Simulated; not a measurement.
Geometry optimisation, DFT PBE-D3(BJ), scalar-relativistic, plane waves, PAW.

input.yaml

```yaml
accuracy: low
crystal:
  lattice:
    - [7.418071, 0.0, 0.0]
    - [0.0, 7.418071, 0.0]
    - [0.0, 0.0, 7.418071]
  atoms:
    - { symbol: O, position: [0.3323504, 0.2956209, 0.8166476] }
    - { symbol: H, position: [0.2980436, 0.3715884, 0.7161485] }
    - { symbol: H, position: [0.3497446, 0.1779515, 0.7628011] }
    - { symbol: O, position: [0.156823, 0.5273037, 0.249124] }
    - { symbol: H, position: [0.1704404, 0.6329532, 0.1736203] }
    - { symbol: H, position: [0.2794551, 0.4935022, 0.2785674] }
    - { symbol: O, position: [0.414813, 0.9390314, 0.9192953] }
    - { symbol: H, position: [0.5087431, 1.023309, 0.9527992] }
    - { symbol: H, position: [0.4638395, 0.8766856, 0.8155769] }
    - { symbol: O, position: [0.8921666, 0.1275033, 0.9607107] }
    - { symbol: H, position: [0.8372544, 0.0988548, 0.8457673] }
    - { symbol: H, position: [0.9562234, 0.0184561, 0.9931684] }
    - { symbol: O, position: [0.6903001, 0.3899698, 0.3548097] }
    - { symbol: H, position: [0.67751, 0.3335811, 0.2377422] }
    - { symbol: H, position: [0.6215051, 0.5004493, 0.3443403] }
    - { symbol: O, position: [0.9137587, 0.7859994, 0.3307663] }
    - { symbol: H, position: [0.9994661, 0.8582267, 0.263792] }
    - { symbol: H, position: [0.8255381, 0.750588, 0.2412608] }
    - { symbol: O, position: [0.5907312, 0.0661679, 0.4371056] }
    - { symbol: H, position: [0.4953465, 0.1358947, 0.3815356] }
    - { symbol: H, position: [0.6989038, 0.1062634, 0.3759573] }
    - { symbol: O, position: [0.2043625, 0.0762728, 0.4927876] }
    - { symbol: H, position: [0.2632793, 0.0288281, 0.3863645] }
    - { symbol: H, position: [0.0896701, 0.0139473, 0.4958318] }
    - { symbol: S, position: [0.8891287, 0.545644, 0.7304261] }
    - { symbol: O, position: [0.8018807, 0.6663342, 0.5983251] }
    - { symbol: O, position: [0.8395218, 0.3529411, 0.7362421] }
basis:
  ecutwfc: 420.0
kpoints:
  mp_grid: { grid: [1, 1, 1] }
hamiltonian:
  xc: pbe
  dispersion: d3bj
scf:
  occupations: { method: fermi_dirac, width: 0.02 }
  lower_state_search: "off"
relax:
  f_tol: 0.3
  max_steps: 15
  adjacent_minimum: "off"
```

Command:

```bash
$ dft run input.yaml --threads 1 --pin off --max-ram 3072MiB --backend cpu --events-out ev --progress --plain --runs-dir out
```

Where does it end, and by what steps?

It did not converge within its limit. Limits of this set-up: coarse k mesh, low accuracy level. After 14 steps the energy has fallen by 3.829 eV; H17 moved furthest, 1.34 Å.

```csv
step,energy less start (eV),largest force component (eV/Å),accepted
0,0.0000,2.094,yes
1,-0.6895,1.475,yes
2,-1.0548,2.880,yes
3,-1.4700,1.966,yes
4,-1.7710,1.690,yes
5,-2.0281,1.041,yes
6,-2.2756,1.047,yes
7,-2.4485,1.024,yes
8,-2.6081,0.851,yes
9,-2.8090,1.099,yes
10,-3.0321,0.893,yes
11,-3.2459,1.359,yes
12,-3.4522,1.688,yes
13,-3.6370,1.492,yes
14,-3.8287,0.966,yes
```

```xyz
27
Lattice="7.4181 0.0000 0.0000 0.0000 7.4181 0.0000 0.0000 0.0000 7.4181" Properties=species:S:1:pos:R:3
O 1.873 1.850 6.701
H 1.692 1.899 5.739
H 2.563 1.127 6.738
O 2.014 3.773 1.973
H 1.922 4.004 1.025
H 1.599 2.881 2.035
O 3.621 7.096 6.437
H 4.475 6.921 6.871
H 3.858 7.206 5.486
O 6.778 0.545 7.169
H 6.268 1.100 6.547
H 7.697 0.881 7.044
O 4.612 2.911 2.333
H 4.926 2.682 1.426
H 3.735 3.364 2.180
O 6.560 6.918 2.304
H 6.610 7.262 1.377
H 6.590 5.946 2.218
O 4.187 0.365 3.647
H 4.329 1.289 3.328
H 4.963 -0.107 3.263
O 1.416 0.998 3.604
H 2.261 0.481 3.538
H 0.716 0.359 3.322
S 6.287 3.655 4.298
O 5.670 4.972 4.532
O 5.981 2.656 5.334
```

The run took 38 s on 1 thread of Arm Neoverse V2 (shared host), peak memory 0.39 GiB.
